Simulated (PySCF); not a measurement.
Run record: geometry optimisation, `FC(Br)(F)F`.

Method: PBE0-D3(BJ)/def2-SVP geometry optimisation, gas phase (PySCF 2.14.0). Start geometry: GFN2-xTB. The input is one job of a driver script: a line of settings, then coordinates in Å.

Command:
```bash
OMP_NUM_THREADS=1 python probes_run.py task.json out
```

Input:
```
{"job": {"xc": "PBE0", "basis": "def2-SVP", "d3": "d3bj", "grid": 1, "shake": 0.01, "kind": "geom"}, "charge": 0, "multiplicity": 1}
F     -0.561530    -0.633340    -1.070470
C     -0.120240     0.000580    -0.006800
F     -0.621190    -0.584860     1.062310
F     -0.483790     1.262970    -0.026490
Br     1.820320    -0.079320     0.003560
```

Output:
```
step   0  E = -2910.59875312  max force = 0.010339
step   1  E = -2910.59914022  max force = 0.003697
step   2  E = -2910.59920332  max force = 0.001086
step   3  E = -2910.59921016  max force = 0.000270
optimisation converged
```

Energies in Eh; «max force» is the largest Cartesian gradient component in Eh/bohr.

Task: How much energy does the optimisation release, in kJ/mol?

Result: E(step 0) − E(last step) = 0.000457 Eh, which is 1.2 kJ/mol.

Main results: final energy -2910.59921 Eh after 3 steps; dipole 0.29 D.

Task: Where do the atoms end?

Result: 0.019 Å rms from the input after alignment:
```
atom  x, y, z in Å
F1    -0.5674   -0.6174   -1.0808
C2    -0.1092   -0.0018   -0.0096
F3    -0.6009   -0.5889    1.0626
F4    -0.5096    1.2531   -0.0319
Br5    1.8206   -0.0789    0.0219
```

On one thread of an Intel Xeon Platinum 8259CL at 2.50 GHz, on a shared host, this took 13 s and 0.37 GiB of memory at its peak.
Labels such as C1 count atoms from 1, the log's own numbers from 0.
